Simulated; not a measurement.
Ideal-gas functions of H$_{5}$O$_{2}$PSi (`O[SiH2]PO`) at 500 K and 1 bar, from a frequency run at PBE0-D4/def2-TZVP.

Molar mass 96.1 g/mol, point group C1 (symmetry number 1), electronic degeneracy 1, moments of inertia 67.085, 169.796, 217.081 u Å². Harmonic wavenumbers (cm⁻¹, unscaled): 54, 139, 241, 253, 317, 435, 499, 703, 727, 771, 831, 892, 934, 942, 960, 1089, 2205, 2235, 2352, 3879, 3885.

Use S(trans) = R[1.5 ln M + 2.5 ln T − 1.1517]; rotational temperatures θ = 24.2544 K / I; S(rot) = R[ln(√π/σ · √(T³/θAθBθC)) + 1.5]; for each mode x = 1.438777 ν̃/T, S = R[x/(eˣ − 1) − ln(1 − e⁻ˣ)] and H = RT x/(eˣ − 1); 1 cm⁻¹ = 0.0119627 kJ/mol; R = 8.31446 J/(mol·K).

Q: By hand: the entropy, in J/(mol·K).

A: Translation 176.5. Rotation: θ = 0.3615, 0.1428, 0.1117 K, giving 116.2. Vibration, mode by mode: 23.80, 15.99, 11.52, 11.13, 9.36, 6.97, 5.99, 3.74, 3.54, 3.21, 2.80, 2.44, 2.22, 2.18, 2.09, 1.56, 0.11, 0.10, 0.07, 0.00, 0.00, in all 108.8. Electronic 0.0. Sum 401.5 J/(mol·K).

Q: By hand: H − E and G − E in kJ/mol, counted from the electronic energy.

A: Zero-point energy ½ × 24343 × 0.0119627 = 145.6; thermal vibration 28.1; translation, rotation and pV give 4 RT = 16.6. H − E = 190.3 kJ/mol, and G − E = 190.3 − 500 × 401.5/1000 = -10.4 kJ/mol.

Vibration gives 27 % of the entropy, 39.8 J/(mol·K) of it from the modes under 150 cm⁻¹: soft modes count most, and the harmonic formula is weakest for them. The sum counts one conformer and one mirror image; others add a mixing term.

Wall times of runs on this molecule (9 atoms): PBE0-D4/def2-TZVP relaxation, 72 s; PBE0-D4/def2-TZVP vibrational analysis, 2.2 min. They ran on 2 threads of Arm Neoverse V1. The hosts were shared, and the program was a development build.
